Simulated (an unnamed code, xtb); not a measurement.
**A geometry optimisation of CH4AlF2N with r2SCAN-D4/def2-SVP**

The starting geometry of this gas-phase singlet was built from a drawn formula by distance geometry and a force field; its bonds are those of `[NH2][AlH][CH](F)F`.

```yaml
atoms:
  - { symbol: C, position_ang: [-1.6717, -1.8765, 0.0121] }
  - { symbol: Al, position_ang: [0.0891, -1.6662, 0.7891] }
  - { symbol: F, position_ang: [-1.7968, -3.0974, -0.6595] }
  - { symbol: F, position_ang: [-2.6619, -1.7472, 0.9464] }
  - { symbol: N, position_ang: [0.3038, -1.4108, 2.6295] }
  - { symbol: H, position_ang: [-0.1699, -2.2002, 3.1463] }
  - { symbol: H, position_ang: [-0.2635, -0.5112, 2.8750] }
  - { symbol: H, position_ang: [1.4025, -1.8250, -0.1470] }
  - { symbol: H, position_ang: [-1.8683, -1.0816, -0.7664] }
```

Problem. Predict what becomes of its bonds when it is optimised with r2SCAN-D4/def2-SVP.

Solution. It keeps its bonds, and is `[NH2][AlH][CH](F)F`.

The energy falls by 0.84 eV over 21 steps:

```json
{"step": "1", "E − E(last) (eV)": "0.836"}
{"step": "3", "E − E(last) (eV)": "0.534"}
{"step": "5", "E − E(last) (eV)": "0.454"}
{"step": "8", "E − E(last) (eV)": "0.117"}
{"step": "10", "E − E(last) (eV)": "0.016"}
{"step": "12", "E − E(last) (eV)": "0.005"}
{"step": "14", "E − E(last) (eV)": "0.002"}
{"step": "17", "E − E(last) (eV)": "0.000"}
{"step": "19", "E − E(last) (eV)": "0.000"}
{"step": "21", "E − E(last) (eV)": "0.000"}
```

Final geometry (Å):

```json
{"atom": "C", "x (Å)": "-1.6992", "y (Å)": "-1.7295", "z (Å)": "-0.1016"}
{"atom": "Al", "x (Å)": "0.1030", "y (Å)": "-1.7482", "z (Å)": "0.7823"}
{"atom": "F", "x (Å)": "-1.9843", "y (Å)": "-3.0480", "z (Å)": "-0.4341"}
{"atom": "F", "x (Å)": "-2.6476", "y (Å)": "-1.3360", "z (Å)": "0.8242"}
{"atom": "N", "x (Å)": "0.0372", "y (Å)": "-1.5122", "z (Å)": "2.5319"}
{"atom": "H", "x (Å)": "0.8118", "y (Å)": "-1.5511", "z (Å)": "3.1872"}
{"atom": "H", "x (Å)": "-0.8312", "y (Å)": "-1.3455", "z (Å)": "3.0341"}
{"atom": "H", "x (Å)": "1.4627", "y (Å)": "-2.0119", "z (Å)": "0.0180"}
{"atom": "H", "x (Å)": "-1.8894", "y (Å)": "-1.1337", "z (Å)": "-1.0165"}
```

From the same start GFN2-xTB ends elsewhere, differing in Al2–F3 (1.88 against 2.74 Å here).

No frequencies were run, so the end isn't proven a minimum. Run with the unnamed code, 3.4 min on 1 thread of AMD EPYC (Zen 3), with other jobs on the host.
